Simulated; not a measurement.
Trend from Rf+ to Hs+: ionisation energy by Delta-SCF between NIST ground configurations, and size. All-electron calculation, Dirac Kohn-Sham, BLYP, spin-unpolarised, spherical densities, point nucleus; open shells fill j = l - 1/2 first. Program: a radial shooting solver on a logarithmic mesh with Libxc functionals.

species      configuration  IE (eV)  NIST (eV)       kind   -e(HOMO) (eV)  outermost  <r> outermost (bohr)
Rf+      [Rn] 5f14 6d1 7s2   14.270      14.35     theory   9.814 (6d3/2)      7s1/2                  3.04
Db+      [Rn] 5f14 6d2 7s2   16.810         14     theory  11.044 (6d3/2)      7s1/2                  2.92
Sg+      [Rn] 5f14 6d3 7s2   17.687       17.1  semi-emp.  12.232 (6d3/2)      7s1/2                  2.81
Bh+      [Rn] 5f14 6d4 7s2   18.522       17.5  semi-emp.  13.390 (6d3/2)      7s1/2                  2.72
Hs+      [Rn] 5f14 6d5 7s2   19.464       18.2  semi-emp.  12.696 (6d5/2)      7s1/2                  2.63

Reference values: NIST Atomic Spectra Database (exp. = measured, semi-emp. = semi-empirical, theory = theoretical value adopted there). Spin polarisation and multiplet splitting are left out, so open shells lie too high by an amount that depends on their filling.

Beside tabulated values, note that spin-unpolarised runs miss the spin-polarisation part of the exchange energy of open shells.

Timing: 10 timed runs behind this needed 0.24 to 0.26 s of wall time each (median 0.26 s), on one thread (processor not recorded).
